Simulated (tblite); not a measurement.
Parent: `[CH3:1][CH2:2]/[CH:3]=[CH:4]/[CH2:5][O:6][SiH3:7]` with C1–C2–C3–C4 -119°, C3–C4–C5–O6 -126°, C4–C5–O6–Si7 180°, C5H12OSi.

Structures optimised with GFN2-xTB, isolated species. One conformer each, not checked by frequencies here.

```csv
coordinate of the parent,value
C1–C2,1.529 Å
C2–C3,1.495 Å
C3=C4,1.322 Å
C4–C5,1.497 Å
C5–O6,1.401 Å
O6–Si7,1.616 Å
C1–C2–C3,110.9°
C2–C3–C4,125.0°
C3–C4–C5,124.5°
C4–C5–O6,109.5°
C5–O6–Si7,129.5°
```

**Question.** How does the shared frame change in `[CH3:1][CH2:2]/[CH:3]=[CH:4]/[CH2:5][O:6][SiH2:7][PH2:8]` with C1–C2–C3–C4 0°, C3–C4–C5–O6 120°, C4–C5–O6–Si7 166°, C5–O6–Si7–P8 177°, O6–Si7–P8–H 176° and 83°, C5H13OPSi? Atoms pair as C1 = C1, C2 = C2, C3 = C3, C4 = C4, C5 = C5, O6 = O6, Si7 = Si7 (parent first).

**Answer.** 
```json
{"parent": "C1–C2", "relative": "C1–C2", "value in the relative": "1.522 Å", "change": "-0.007"}
{"parent": "C2–C3", "relative": "C2–C3", "value in the relative": "1.497 Å", "change": "+0.002"}
{"parent": "C3=C4", "relative": "C3=C4", "value in the relative": "1.322 Å", "change": "0.000"}
{"parent": "C4–C5", "relative": "C4–C5", "value in the relative": "1.496 Å", "change": "-0.001"}
{"parent": "C5–O6", "relative": "C5–O6", "value in the relative": "1.405 Å", "change": "+0.004"}
{"parent": "O6–Si7", "relative": "O6–Si7", "value in the relative": "1.612 Å", "change": "-0.004"}
{"parent": "C1–C2–C3", "relative": "C1–C2–C3", "value in the relative": "115.1°", "change": "+4.2"}
{"parent": "C2–C3–C4", "relative": "C2–C3–C4", "value in the relative": "126.8°", "change": "+1.8"}
{"parent": "C3–C4–C5", "relative": "C3–C4–C5", "value in the relative": "124.0°", "change": "-0.5"}
{"parent": "C4–C5–O6", "relative": "C4–C5–O6", "value in the relative": "109.3°", "change": "-0.2"}
{"parent": "C5–O6–Si7", "relative": "C5–O6–Si7", "value in the relative": "128.2°", "change": "-1.3"}
```

Of the parent's bonds, C1–C2 changes most (-0.007 Å). Bonds of the relative outside the shared frame: Si7–P8 2.227 Å. Point group C1 → C1.

The numbers are calculated, not measured.

Time and hardware: of two timed runs behind this (GFN2-xTB geometry optimisation; inputs of 19 to 21 atoms), the shorter took 1.3 s of wall time and the longer 5 s, on one thread of Intel Xeon at 2.5 GHz. The hosts were shared with other jobs, which can slow a run.
